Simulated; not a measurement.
Reactions of C₃H₆AlF (`FC1C[CH]1[AlH2]`).

Calculated with an electronic-structure code (gas phase, PBE0-D4/def2-TZVP geometries, no zero-point term in ΔE). CBS: MP2 limit from def2 TZ/QZ plus the TZ coupled-cluster correction, frozen cores. This one scheme is used for every species. Functionals use def2-TZVPP. B3LYP here is the variant with VWN-RPA as its local correlation; programs differ in this. Each species was taken in one conformer, which may not be the lowest.

| reaction | B3LYP-D4 (kJ/mol) | PBE0-D4 (kJ/mol) | MP2/CBS(def2) (kJ/mol) |
| --- | --- | --- | --- |
| `F[C@H]1C[C@@H]1[AlH2]` + `C[Si](O)(F)Cl` → `C[Si](F)(Cl)[O][AlH2]` + `FC1CC1` | -164 | -153 | -161 |
| `F[C@H]1C[C@@H]1[AlH2]` + NH₃ → `[NH2][AlH2]` + `FC1CC1` | -97 | -91 | -93 |
| `F[C@H]1C[C@@H]1[AlH2]` + `O[SiH3]` → `[AlH2][O][SiH3]` + `FC1CC1` | -163 | -152 | -159 |
| `F[C@H]1C[C@@H]1[AlH2]` + `FCF` → `F[CH2][AlH2]` + `F[C@H]1C[C@@H]1F` | 66 | 70 | 81 |
| `F[C@H]1C[C@@H]1[AlH2]` + `C=N` → `N=[CH][AlH2]` + `FC1CC1` | 16 | 18 | 22 |
| `F[C@H]1C[C@@H]1[AlH2]` + `N=C=O` → `O=C=[N][AlH2]` + `FC1CC1` | -147 | -140 | -146 |
| `F[C@H]1C[C@@H]1[AlH2]` + `NB(O)F` → `OB(F)[NH][AlH2]` + `FC1CC1` | -100 | -94 | -98 |
| `F[C@H]1C[C@@H]1[AlH2]` + `OCBF` → `OC[BH][AlH2]` + `F[C@H]1C[C@@H]1F` | 271 | 264 | 297 |

Q: Give the CCSD(T)/CBS values in the same order. (Best estimate.)

A: the program gave: -161, -93, -159, 74, 18, -144, -98, 279 kJ/mol.

Largest T1 diagnostic: 0.018, for `N=C=O`.

Wall times of runs on species here (4 to 11 atoms): PBE0-D4/def2-TZVPP single point (19 runs), 0.45 to 6 s each on 2 to 4 threads; PBE0-D4/def2-TZVP vibrational analysis (17 runs), 7 s to 2.8 min each on 2 to 4 threads, plus one NVIDIA H100 GPU for one of the runs. They ran on various AMD EPYC, Arm Neoverse and Intel Xeon processors (where recorded). Some hosts and some GPUs were shared, and the program was a development build.
